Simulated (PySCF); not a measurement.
**Finite-field polarisability of Li⁻ (lithium, charge -1)**

[He] 2s2, closed-shell 1S. Computed with PySCF 2.14 in aug-cc-pCVQZ-DK (9s8p6d4f2g, 109 functions), with scalar relativity by spin-free X2C-1e. Frozen: 1s2. Energy changes in a uniform field (μhartree):

```
axis   F (au)        HF       MP2      CCSD   CCSD(T)
   x  0.00043   -98.513   -90.564   -73.609   -73.609
   x  0.00086  -394.102  -363.283  -296.470  -296.470
```

Question: Derive α along x at CCSD(T) from the two fields.

Answer: With ΔE = −αF²/2 − γF⁴/24, α = −(16 ΔE(F) − ΔE(2F))/(6F²) = 794.4 bohr³.

Question: And the mean polarisability at each level?

Answer: HF 1066, MP2 978.7, CCSD 794.4, CCSD(T) 794.4 bohr³.

The polarisability of an anion needs two sets of diffuse s and p functions; this basis lacks them, so these values show the method and not the converged property.
